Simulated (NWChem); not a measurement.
C₄H₈NO, doublet; SMILES C1C[N]CCO1

```xyz
14

C      1.1414    -0.7201     0.3186
C      1.1428     0.6556    -0.3328
O      0.0038     1.4121    -0.0004
C     -1.1390     0.6618     0.3329
C     -1.1455    -0.7139    -0.3185
N     -0.0041    -1.5231    -0.0005
H      2.0632    -1.2730     0.0669
H      1.1683    -0.5979     1.4237
H      2.0287     1.2309    -0.0179
H      1.2149     0.5299    -1.4323
H     -1.2109     0.5365     1.4324
H     -2.0219     1.2418     0.0186
H     -2.0700    -1.2620    -0.0661
H     -1.1726    -0.5917    -1.4236
```
Atoms are numbered in this order, from 1.

Computed with NWChem. Spin-unrestricted. Geometry: optimised at PBE0/def2-SVP, spin-unrestricted. Not confirmed as a minimum by frequencies. No stability test was run on the SCF state. Fermi-contact couplings, non-relativistic, static geometry.

For level TPSSh/pcJ-1:

```
Property                 Value
-----------------------  -----
A(iso) 13C atom 5 (MHz)  -36.0
A(iso) 14N atom 6 (MHz)   32.0
A(iso) 1H atom 13 (MHz)   45.5
A(iso) 1H atom 14 (MHz)    179
```

Problem. Estimate the same quantities for level PBE0/pcJ-1.

Solution. 
| Item | Result |
|---|---|
| A(iso) 13C atom 5 (MHz) | -34.3 |
| A(iso) 14N atom 6 (MHz) | 33.6 |
| A(iso) 1H atom 13 (MHz) | 43.8 |
| A(iso) 1H atom 14 (MHz) | 166 |
